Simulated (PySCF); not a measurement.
Compound: Pt(CS)2(CO)2, C4O2PtS2 (singlet state).
Bonds: Pt1–C2, Pt1–C4, Pt1–C6, Pt1–C8, C2–S3, C4–S5, C6–O7, C8–O9.

Method: PBE0-D3(BJ)/def2-SVP geometry optimisation, gas phase, def2 core potentials past Kr (PySCF 2.14.0); density fitting, grid level 1; the optimiser is geomeTRIC in internal coordinates, started from a GFN2-xTB structure with every atom displaced at random (about 0.03 Å).

Geometry at step 3:
```
atom  x, y, z in Å
Pt1     0.0025   -0.0104   -0.0155
C2     -0.0717   -0.0193    1.9129
S3     -0.0654   -0.0408    3.4577
C4      1.8079   -0.0003   -0.7042
S5      3.2702   -0.0263   -1.2096
C6     -0.9346    1.6154   -0.7002
O7     -1.4195    2.5792   -1.0657
C8     -0.9606   -1.6064   -0.6922
O9     -1.4960   -2.5604   -1.0089
```

**Question.** Give the atomic forces at this geometry.

**Answer.** 
```
atom  Fx (eV/Å)  Fy (eV/Å)  Fz (eV/Å)
 Pt1      0.067      0.138      0.003
  C2     -0.013     -0.030      0.089
  S3      0.001      0.011     -0.048
  C4      0.201     -0.062     -0.084
  S5     -0.174      0.026      0.072
  C6     -0.082      0.101     -0.068
  O7      0.067     -0.114      0.048
  C8     -0.105     -0.091      0.009
  O9      0.039      0.021     -0.021
```

The largest, 0.23 eV/Å, acts on C4; the rms over all components is 0.083 eV/Å. The forces sum to zero within rounding, as they must for an isolated molecule in no field.

**Question.** Give the force on C4 in Eh/bohr and in nN.

**Answer.** 0.227 eV/Å ÷ 51.422 = 0.00441 Eh/bohr, and 0.227 eV/Å × 1.602 = 0.36 nN.

**Question.** How far is this geometry from the end of the optimisation?

**Answer.** 0.003 eV above it, and 0.039 Å rms away after alignment. The bonds farthest from their final lengths, with half the difference of the two atoms' forces along the bond (positive lengthens):

| bond | now (Å) | final (Å) | force along bond (eV/Å) |
| --- | --- | --- | --- |
| Pt1–C8 | 1.983 | 1.995 | +0.13 |
| C4–S5 | 1.547 | 1.544 | -0.20 |
| Pt1–C6 | 1.998 | 1.995 | +0.03 |
| Pt1–C2 | 1.930 | 1.932 | +0.04 |
| Pt1–C4 | 1.932 | 1.931 | +0.08 |

The angle farthest from its final value is C6–Pt1–C8, 108.1° against 106.7°.

What follows is the cost of the whole optimisation. Hardware: one thread, Intel Xeon 6975P-C (x86_64), no GPU, shared host with 192 logical CPUs at a one-minute load of 44. Cost: 1.8 min of wall time, 0.61 GiB resident at most.
